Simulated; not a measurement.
Isolated molecules relaxed with PBE0-D4/def2-TZVP; ΔE leaves out vibrations. CBS: MP2 limit from def2 TZ/QZ plus the TZ coupled-cluster correction, frozen cores. This one scheme is used for every species. DFT in def2-TZVPP. One conformer a species, not always the lowest.

Consider the substitution at a C–Al bond: `O=[CH][AlH][OH]` + `NBN` → `NBNC=O` + `[OH][AlH2]`.

`O=[CH][AlH][OH]`:

Cartesian coordinates in Å:
```
O 2.327 0.564 -0.132
C 1.196 0.628 -0.561
Al -0.243 -0.355 0.449
O -1.804 -0.239 -0.196
H 1.016 1.226 -1.489
H 0.092 -1.174 1.758
H -2.584 -0.650 0.172
```

`NBN`:

```xyz
8

N    -0.511    0.285    1.108
B    -0.142    0.387   -0.248
N     0.625   -0.593   -0.909
H    -0.263   -0.482    1.708
H    -1.057    0.991    1.563
H    -0.497    1.351   -0.868
H     0.878   -0.505   -1.875
H     0.968   -1.433   -0.478
```

`NBNC=O`:

```xyz
10

N     0.097    1.877   -0.107
B     0.102    0.599    0.456
N    -0.089   -0.561   -0.380
C    -0.106   -1.869    0.039
O     0.038   -2.248    1.170
H    -0.033    2.077   -1.084
H     0.228    2.698    0.455
H     0.264    0.457    1.625
H    -0.229   -0.456   -1.374
H    -0.272   -2.575   -0.799
```

`[OH][AlH2]`:

Cartesian coordinates in Å:
```
O -0.309 0.277 1.144
Al 0.288 -0.210 -0.367
H -1.104 0.796 1.253
H -0.490 0.197 -1.687
H 1.615 -1.061 -0.343
```

| level | ΔE (kcal/mol) |
| --- | --- |
| BLYP-D4 | -12.0 |
| RPA@PBE/def2-TZVPP | -11.0 |

Question: What does CCSD(T)/CBS give? (Estimate.)

Answer: The calculation gave: -10.7 kcal/mol. The listed levels differ from it by -1.3, -0.3 kcal/mol.

Largest T1 diagnostic among the species: 0.015.

From BLYP to BHLYP (50 % exact exchange), in def2-TZVPP and without D4, ΔE moves by −1.8 kcal/mol. Leaving LDA and LC-ωPBE aside and taking each functional with its dispersion term where it has one, the values, not all of them listed here, spread over 4.2 kcal/mol, from B97M-V to ωB97M-V. LDA lies −3.7 kcal/mol from PBE without D4. In def2-TZVPP, CCSD(T) changes the Hartree–Fock value by +2.3 kcal/mol (the triples alone add −0.2 kcal/mol) and MP2 changes it by +1.5 kcal/mol.

CCSD(T)/CBS has its own doubt, a few kJ/mol and more with outer-core shells, so smaller differences from it don't rank the levels.

Wall times of runs on species here (5 to 10 atoms): BLYP-D4/def2-TZVPP single point (4 runs), 0.55 to 4.7 s each; LC-wPBE/def2-TZVPP single point (3 runs), 0.86 to 5.5 s each; B97M-V/def2-TZVPP single point (4 runs), 1.9 to 20 s each; wB97M-V/def2-TZVPP single point (4 runs), 2.8 to 24 s each; CCSD(T)/def2-TZVPP single point (4 runs), 2.9 s to 4.7 min each; PBE0-D4/def2-TZVP vibrational analysis (4 runs), 22 s to 4.6 min each. They ran on 2 threads of Arm Neoverse N1 or Arm Neoverse V1 (where recorded). Some hosts were shared, and the program was a development build.
